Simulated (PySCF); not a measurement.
This PySCF input asks for the NMR shieldings of SMILES B1NBNB(N(C)C)N1, C$_{2}$H$_{11}$B$_{3}$N$_{4}$; the geometry comes from PBE0-D3(BJ)/def2-SVP.

```python
import basis_set_exchange as bse
import numpy as np
from pyscf import gto, dft
from pyscf.prop import nmr

atoms = """
C    -2.034422   -0.989275   -1.133994
N    -1.319162    0.058537   -0.457499
C    -2.158389    1.162869   -0.080020
B     0.079768   -0.000706   -0.176962
N     0.812610    1.127976    0.349459
B     2.206909    1.093171    0.620319
N     2.910442   -0.125924    0.382268
B     2.251433   -1.283827   -0.130491
N     0.859396   -1.196206   -0.401084
H    -2.662877   -0.577999   -1.945510
H    -1.347497   -1.705186   -1.604713
H    -2.706448   -1.552739   -0.457136
H    -3.054967    0.812852    0.464751
H    -2.514646    1.742110   -0.954253
H    -1.634262    1.853795    0.593376
H     0.340011    2.011491    0.479403
H     2.781608    2.075472    1.035577
H     3.901647   -0.168481    0.573644
H     2.856890   -2.315257   -0.324182
H     0.399571   -2.036136   -0.723494
"""
names = dict.fromkeys(["C", "N", "B", "H"], "pcSseg-1")
basis = {el: gto.basis.parse(bse.get_basis(n, elements=[el], fmt="nwchem")) for el, n in names.items()}
mol = gto.M(atom=atoms, basis=basis, charge=0, verbose=0)
mf = dft.RKS(mol, xc="PBE0")
mf.grids.level = 2
mf.grids.alignment = dft.numint.BLKSIZE   # the property module wants whole blocks of grid points
mf.conv_tol = 1e-9
mf.kernel()

calc = nmr.RKS(mf)   # GIAO
C = mf.mo_coeff
Co = C[:, mf.mo_occ > 0]
resp = mf.gen_response(singlet=True, hermi=2)
def vind(x):   # induced exchange potential for any number of trial vectors
    d = np.einsum("pi,xij,qj->xpq", C, 2 * x.reshape(-1, C.shape[1], Co.shape[1]), Co, optimize=True)
    return np.einsum("xpq,pi,qj->xij", resp(d - d.transpose(0, 2, 1)), C, Co, optimize=True).ravel()
mo1, _ = nmr.rhf.solve_mo1(calc, with_cphf=vind)
sigma = calc.kernel(mo1)
for i, s in enumerate(sigma):   # ppm
    w = np.linalg.eigvalsh((s + s.T) / 2)
    print("%2d %-2s iso %8.1f  s11 %8.1f  s22 %8.1f  s33 %8.1f" % (i, mol.atom_pure_symbol(i), w.mean(), *w))
```

**Question.** What are the results?

**Answer.** 
```
 0 C  iso    147.8  s11    125.2  s22    134.5  s33    183.6
 1 N  iso    209.8  s11    161.5  s22    217.5  s33    250.6
 2 C  iso    147.7  s11    125.0  s22    134.7  s33    183.4
 3 B  iso     79.7  s11     59.4  s22     76.4  s33    103.3
 4 N  iso    146.0  s11     38.1  s22    165.4  s33    234.4
 5 B  iso     72.9  s11     43.6  s22     62.9  s33    112.1
 6 N  iso    129.3  s11     -6.2  s22    162.5  s33    231.7
 7 B  iso     72.9  s11     43.6  s22     62.9  s33    112.1
 8 N  iso    145.7  s11     37.5  s22    165.5  s33    234.0
 9 H  iso     29.0  s11     24.8  s22     26.4  s33     35.7
10 H  iso     28.4  s11     22.8  s22     29.0  s33     33.3
11 H  iso     28.8  s11     24.5  s22     26.0  s33     35.8
12 H  iso     29.0  s11     24.8  s22     26.3  s33     35.8
13 H  iso     28.8  s11     24.5  s22     26.1  s33     35.8
14 H  iso     28.4  s11     22.7  s22     29.1  s33     33.3
15 H  iso     26.8  s11     20.4  s22     28.9  s33     31.2
16 H  iso     26.6  s11     23.7  s22     26.9  s33     29.2
17 H  iso     26.3  s11     22.2  s22     25.4  s33     31.2
18 H  iso     26.6  s11     23.7  s22     26.9  s33     29.2
19 H  iso     26.8  s11     20.3  s22     28.9  s33     31.2
```

These numbers come from an equivalent density-fitted implementation of the same equations, which agrees with the script to about 0.01 ppm for H and up to a few tenths of a ppm for heavy atoms, so last digits may differ.

**Question.** Turn these shieldings into chemical shifts. Referencing at the same level of theory: TMS for 13C (σ = 184.41 ppm) and 1H (σ = 31.27 ppm); 15N (σ = 265.67 ppm) against NH3; 11B (σ = 100.73 ppm) against BF3·OEt2.

**Answer.** Averaging equivalent atoms: C 0/2: 36.7; N 6: 136.3; N 4/8: 119.9; N 1: 55.8; B 5/7: 27.9; B 3: 21.0; H 17: 5.01; H 16/18: 4.64; H 15/19: 4.48; H 9/10/11/12/13/14: 2.56 ppm. Experimental scales use liquid or dissolved standards, which lie at an offset from isolated NH3 (liquid NH3: subtract about 20 ppm).

Size and cost of the density-fitted run: 208 basis functions, 27 s wall time on 1 thread of an AMD EPYC 9B14, shared host; peak memory 0.94 GiB.
